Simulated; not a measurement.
Someone proposes this structure and relaxes it. GeH3(iBu), start shape: trigonal monopyramidal, H at the apex.

```xyz
17

Ge     1.3427     1.2280     0.9402
C      0.3550    -0.4828     0.9402
C     -0.6026    -0.7280    -0.2245
C      0.1677    -1.0314    -1.5055
C     -1.5265     0.4672    -0.4287
H      0.5935     2.5256     0.9402
H      2.8384     1.2280     0.9402
H      1.3427     1.2280     2.4372
H     -0.2015    -0.5256     1.8816
H      1.0867    -1.2945     0.9816
H     -1.2184    -1.6034     0.0173
H      0.8393    -0.2095    -1.7432
H     -0.5136    -1.1684    -2.3420
H      0.7564    -1.9364    -1.3940
H     -0.9539     1.3196    -0.8001
H     -1.9994     0.7510     0.5117
H     -2.3066     0.2328    -1.1522
```
Charge 0, spin multiplicity 1.

Task: What does the optimisation end at, by PBE0/def2-TZVP, restricted?

Result: After 21 energy evaluations the energy has fallen by 22.0 kcal/mol and the intended bonds are there, in a shape that is tetrahedral. The end point (Cs): minimum.

Final geometry:
```xyz
17

Ge     1.3738     1.1133     1.1652
C      0.1946    -0.4608     1.0682
C     -0.6009    -0.6913    -0.2184
C      0.3025    -0.9193    -1.4221
C     -1.5992     0.4262    -0.4871
H      0.6021     2.4346     0.9932
H      2.4930     1.0690     0.1085
H      2.0345     1.1263     2.5566
H     -0.4892    -0.3778     1.9192
H      0.8333    -1.3266     1.2713
H     -1.1783    -1.6133    -0.0655
H      0.8792    -0.0211    -1.6624
H     -0.2846    -1.1789    -2.3068
H      1.0130    -1.7302    -1.2410
H     -1.0908     1.3727    -0.6932
H     -2.2609     0.5852     0.3685
H     -2.2223     0.1922    -1.3541
```

Bonds are judged by distance (1.2 times the sum of covalent radii, 1.32 for bridging hydrogen, 1.5 where pieces are held stiffly; atoms across a flat four-ring of two O, N, S or halogen bridges, and doubly bridged s-block atoms, are not joined).
